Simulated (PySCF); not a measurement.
**Po⁺ (polonium, charge +1) across methods**

[Xe] 4f14 5d10 6s2 6p3, high-spin 4S determinant. Calculation: PySCF 2.14, in x2c-TZVPPall with one added diffuse shell each of s, p, d, f type (12s8p7d4f, 99 functions); the spin-free X2C one-electron Hamiltonian (Gaussian nucleus).

```
method  E (hartree)  mean ε 6s α (eV)  mean ε 6s β (eV)  mean ε 6p α (eV)  Σ⟨r²⟩ (bohr²)   ⟨S²⟩
  PBE0    -22197.26           -27.645           -24.711           -15.049          62.08  3.752
   PBE    -22197.57           -25.574           -23.718           -13.839          62.23  3.751
  BLYP    -22198.70           -25.297           -23.823           -13.523          62.43  3.751
  PW91    -22199.54           -25.645           -23.813           -13.886          62.20  3.751
   LDA    -22184.37           -25.794           -24.224           -13.939          62.16  3.751
r2SCAN    -22197.49           -26.368           -23.715           -14.278          62.02  3.753
 B97-3    -22196.92           -27.620           -24.692           -14.909          61.94  3.752
```

Problem. Estimate the same row for UHF.

Solution. E (hartree) = -22191.26202; mean ε 6s α (eV) = -32.853; mean ε 6s β (eV) = -26.382; mean ε 6p α (eV) = -17.950; Σ⟨r²⟩ (bohr²) = 62.58; ⟨S²⟩ = 3.755.

Spin-orbit coupling, which splits the p, d and f shells strongly at this Z, is absent. Spin-orbit coupling is strong in this species (close to jj coupling), so the high-spin LS determinant is a model state, not a physical level.
